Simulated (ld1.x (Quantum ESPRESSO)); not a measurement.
Cutoff test, Ni (Z = 28), TM semilocal

- Element: Ni (Z = 28)
- Generator: ld1.x (Quantum ESPRESSO) 7.5
- Type: norm-conserving Troullier–Martins (semilocal form)
- Functional: PBE
- Relativity: scalar-relativistic
- Frozen core: [Ne] 3s2
- Valence charge: 16
- Reference configuration: 3p6 3d8.5 4s1.5 4p0
- Partial waves: 4s (bound): rc 1.65 bohr; 3p (bound): rc 0.70 bohr; 3d (bound): rc 0.90 bohr
- Local potential: the d channel
- Core correction: Bessel-smoothed model core inside 0.50 bohr

The pseudo-atom Hamiltonian at the reference potential is diagonalised in spherical Bessel functions j_l(qr) that vanish at 20 bohr, with q² up to the cutoff. All-electron valence levels (Ry): 4s -0.3703, 3p -5.0524, 4p -0.0715, 3d -0.4839.

**Question.** How do the lowest levels (Ry) of each channel move with the cutoff, and are there ghosts?

**Answer.**

```
cutoff (Ry)     s #1     p #1     p #2    p #3     d #1  Σ f·Δε (mRy)
          8  -0.3568  -1.3321  -0.0024  0.0836   0.0279       26713.6
         15  -0.3592  -2.7739  -0.0270  0.0671   0.0279       18059.0
         25  -0.3679  -4.0293  -0.0488  0.0581   0.0278       10512.6
         35  -0.3690  -4.6708  -0.0619  0.0540   0.0277        6660.8
         50  -0.3699  -4.9695  -0.0693  0.0521   0.0275        4865.8
         70  -0.3701  -5.0295  -0.0712  0.0516   0.0269        4500.4
        100  -0.3703  -5.0336  -0.0713  0.0516  -0.0445        3869.1
        140  -0.3703  -5.0463  -0.0716  0.0515  -0.3450        1238.3
        180  -0.3703  -5.0516  -0.0717  0.0515  -0.4578         248.0
        260  -0.3703  -5.0522  -0.0717  0.0515  -0.4860           4.4
        400  -0.3703  -5.0526  -0.0717  0.0515  -0.4863           0.0
```

Result: no extra level below or beside the all-electron valence levels (s, p, d tested); the semilocal form is local in each channel, so this says nothing of the separable form that plane-wave codes build from it; 10 mRy is reached at 260 Ry and 1 mRy at over 300 Ry.

The calculation behind this needed 1.9 s on one thread (processor not recorded).
